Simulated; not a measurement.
`NC[SiH](O)O` + H–F → `O[SiH](O)CF` + NH₃  (substitution at a C–N bond)

Program: an electronic-structure code. Geometries: PBE0-D4/def2-TZVP. ΔE: electronic, gas phase. CCSD(T)/CBS is the MP2 limit (def2-TZVPP, def2-QZVPP) plus CCSD(T) − MP2 in def2-TZVPP, frozen cores. This one scheme is used for every species. Functionals use def2-TZVPP. B3LYP here is the variant with VWN-RPA as its local correlation; programs differ in this. One conformer a species, not always the lowest.

| level | ΔE (kJ/mol) | difference from CCSD(T)/CBS |
| --- | --- | --- |
| r2SCAN-D4 | 16.7 | -10.5 |
| PBE0-D4 | 25.3 | -1.9 |
| B3LYP-D4 | 15.7 | -11.5 |
| ωB97M-V | 19.7 | -7.5 |
| r2SCAN | 15.6 | -11.6 |
| PBE0 | 21.7 | -5.5 |
| MP2/def2-TZVPP | 33.9 | 6.7 |
| SCS-MP2/def2-TZVPP | 25.4 | -1.8 |
| HF/def2-QZVPP | 3.9 | -23.3 |
| MP2/def2-QZVPP | 34.3 | 7.1 |
| CCSD(T)/CBS | 27.2 | 0 |

Largest T1 diagnostic among the species: 0.011.

In def2-TZVPP, CCSD(T) changes the Hartree–Fock value by +21.9 kJ/mol (the triples alone add +2.3 kJ/mol) and MP2 changes it by +29.6 kJ/mol. The D4 term adds +6.6 kJ/mol with B3LYP and +3.5 kJ/mol with PBE0; it sums over pairs of atoms, weighted by their polarisabilities, and B3LYP, whose exchange is more repulsive, gets the larger term.

CCSD(T)/CBS has its own doubt, a few kJ/mol and more with outer-core shells, so smaller differences from it don't rank the levels.

Wall-clock times of runs on species here (2 to 12 atoms): B97M-V/def2-TZVPP single point (2 runs), 0.45 to 1.2 s each on 2 threads; CCSD(T)/def2-TZVPP single point (4 runs), 0.25 s to 3.7 min each on 2 to 4 threads. They ran on AMD EPYC 7R13 or Arm Neoverse V1 (where recorded). Some hosts were shared with other jobs. The program was a development build.
